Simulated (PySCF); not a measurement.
Several species in one continuum solvent.

Computed with PySCF at PBE0/pcSseg-1, non-relativistic, each on one gas-phase PBE0-D3(BJ)/def2-SVP geometry that isn't relaxed in the solvent. The solvent is an IEF-PCM continuum (Bondi radii, 1.10 Å for H, scaled by 1.2). Only the electrostatic response of the medium enters.

Task: Order them by E(solvent) − E(gas) in water (ε = 78.36), most negative first (kJ/mol).
A. `[CH3:1][CH2:2][CH:3]1[CH2:4][SiH2:5][CH2:6]1` with C1–C2–C3–C4 179°, C2–C3–C4–Si5 149°, C3–C4–Si5–C6 -19°, C4–Si5–C6–C3 18°, C2–C3–C6–Si5 -148°
B. `[CH3:1]/[CH:2]=[C:3](/[CH3:4])[CH2:5][SiH3:6]` with C2–C3–C5–Si6 88°
C. `[CH3:1][CH:2]([CH3:3])[SiH:4]1[CH2:5][CH2:6]1` with C1–C2–Si4–C5 88°
D. `[CH3:1][C@H:2]1[CH2:3][Si@H:4]([CH3:5])[CH2:6]1` with C1–C2–C3–Si4 99°, C2–C3–Si4–C5 134°, C3–Si4–C6–C2 -16°, C1–C2–C6–Si4 -99°

Result: B (-7.2), C (-6.3), D (-4.5), A (-3.1).

```
             SMILES  charge  ΔE (kJ/mol)  polarisation term (kJ/mol)  HOMO shift (eV)  dipole gas (D)  dipole solvent (D)  atoms
   C/C=C(/C)C[SiH3]       0         -7.2                        -7.9            +0.04            0.60                0.77     18
     CC(C)[SiH]1CC1       0         -6.3                        -6.7            +0.01            0.83                1.08     18
C[C@H]1C[Si@H](C)C1       0         -4.5                        -4.8            +0.07            0.60                0.83     18
      CCC1C[SiH2]C1       0         -3.1                        -3.3            +0.11            0.53                0.70     18
```

The polarisation term is half the interaction of the solute with the induced surface charges.

Run times: 8 timed runs behind this (PBE0/pcSseg-1 NMR shielding; inputs of 18 atoms) needed 22 to 36 s of wall time each (median 23 s), on one thread of Arm Neoverse V1. The hosts were shared with other jobs.
